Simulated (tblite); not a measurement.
Species: C4H2N3 (doublet state).
SMILES with atom numbers: `[N:1]#[C:2][c:3]1[n:4][cH:5][c:6][nH:7]1` (hydrogens: H8 on C5; H9 on N7)

Structure optimised with GFN2-xTB, isolated species. This method treats the open shell by occupation alone, without spin polarisation.

Q: List the bond lengths and angles at this level.

A: 
| bond | length (Å) |
| --- | --- |
| N1≡C2 | 1.147 |
| C2–C3 | 1.400 |
| C3–N4 | 1.328 |
| N4–C5 | 1.341 |
| C5–C6 | 1.367 |
| C6–N7 | 1.353 |
| C3–N7 | 1.362 |
| C5–H8 | 1.068 |
| N7–H9 | 1.007 |

A selection of angles:
| angle | degrees |
| --- | --- |
| N1–C2–C3 | 178.1 |
| C2–C3–N4 | 126.1 |
| C2–C3–N7 | 124.2 |
| N4–C3–N7 | 109.7 |
| C3–N4–C5 | 108.3 |
| N4–C5–C6 | 107.4 |
| N4–C5–H8 | 122.4 |
| C6–C5–H8 | 130.1 |
| C5–C6–N7 | 108.6 |
| C6–N7–H9 | 126.4 |
| C3–N7–C6 | 106.0 |
| C3–N7–H9 | 127.6 |

N7 (nitrogen bonded to 2 C and H) is planar (angles 127.6°, 126.4° and 106.0°, sum 360.0°, 0.00 Å off the plane of its three neighbours). The 5-membered ring C3–N4–C5–C6–N7 has internal angles of 106.0° to 109.7° (sum 540°, against 540° for a flat polygon); it is planar, 0.00 Å rms from its mean plane, widest ring torsion 0°. C3 (carbon bonded to C and 2 N) is planar (angles 126.1°, 124.2° and 109.7°, sum 360.0°, 0.00 Å off the plane of its three neighbours). The 5 C–N bonds span 1.147 Å (N1≡C2, drawn triple) to 1.362 Å (C3–N7, aromatic), a spread of 0.215 Å. The C–C distances run from 1.367 Å (C5–C6, aromatic) to 1.400 Å (C2–C3, drawn single), a spread of 0.033 Å. The 7 heavy atoms lie in one plane (0.000 Å rms). C5 (carbon bonded to C, N and H) is planar (angles 130.1°, 122.4° and 107.4°, sum 360.0°, 0.00 Å off the plane of its three neighbours).

Point group: Cs (tolerance 0.08 Å). Its GFN2-xTB frequencies are all real (lowest 158 cm⁻¹).

The numbers are calculated, not measured.

Wall-clock times with 9 atoms in the input: GFN2-xTB geometry optimisation, 0.09 s; GFN2-xTB harmonic vibrations run, 0.17 s. They ran on one thread of Arm Neoverse V1. The times give a sense of scale, and aren't a controlled comparison. The hosts were shared, so the times are rough.
